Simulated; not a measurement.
Results of a calculation; reference values are marked as such.
The americium ion Am3+, configuration [Rn] 5f6. Code: a radial shooting solver on a logarithmic mesh with Libxc functionals. Model: non-relativistic Kohn-Sham, r2SCAN, spin-polarised, spherical densities, point nucleus; open shells are filled with parallel spins first (spin-orbit coupling, left out, can overturn this in heavy ions); meta-GGA in the generalised Kohn-Sham scheme; relativity is left out, which matters for an element this heavy.

X-ray form factor f0, the Fourier transform of the density (f0(0) = 92):

| sin(theta)/lambda (1/angstrom) | f0 (electrons) |
|---|---|
| 0.05 | 91.039 |
| 0.1 | 88.349 |
| 0.15 | 84.420 |
| 0.2 | 79.856 |
| 0.25 | 75.176 |
| 0.3 | 70.720 |
| 0.4 | 62.955 |
| 0.5 | 56.570 |
| 0.6 | 51.144 |
| 0.8 | 42.423 |
| 1 | 35.988 |
| 1.25 | 29.843 |
| 1.5 | 24.764 |
| 2 | 17.469 |

Timing: the run behind this took 0.32 s (wall time) on one thread (processor not recorded).
